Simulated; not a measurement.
Polarisabilities and homonuclear dispersion coefficients (atomic units). Calculated with a radial shooting solver on a logarithmic mesh with Libxc functionals: scalar-relativistic Kohn-Sham, LDA (Slater exchange, VWN5 correlation), spin-polarised, spherical densities, finite nucleus; open shells are filled with parallel spins first (spin-orbit coupling, left out, can overturn this in heavy ions); Fermi nuclear charge, rms radius of each element as measured or else 0.836 A^(1/3) + 0.57 fm. Response by self-consistent Sternheimer equations with the Hartree and adiabatic LDA kernel, the relativistic mass of each level held fixed and spin-orbit coupling left out. For heavy and open-shell atoms this level of theory can miss by tens of per cent. "Uncoupled" leaves out the induced potential. Quadrupole and octupole values are given only where no p, d or f shell is open.

species      configuration  alpha1 (bohr^3)  alpha1, uncoupled  alpha2 (bohr^5)  alpha3 (bohr^7)       C6       C8  recommended alpha1
Md           [Rn] 5f13 7s2            105.2              184.1                -                -     1417        -          109 +/- 20
Sr+               [Kr] 5s1            80.97              103.1             1612            14980    666.7    52520                   -
In+          [Kr] 4d10 5s2            22.76              43.77            119.1             1191    155.4     4654                   -
Kr2+     [Ar] 3d10 4s2 4p4            7.422              11.69                -                -    36.70        -                   -
Pb+               [Hg] 6p1            26.50              43.23                -                -    225.9        -                   -
Li2+                   1s1          0.06139            0.06116          0.02507          0.02637  0.01025  0.02380                   -

Recommended values: Schwerdtfeger and Nagle, table of static dipole polarisabilities (2023 update), measured or computed.

Time and hardware: 6 timed runs behind this took 0.05 to 2.5 s of wall time each (median 0.9 s), on one thread (processor not recorded).
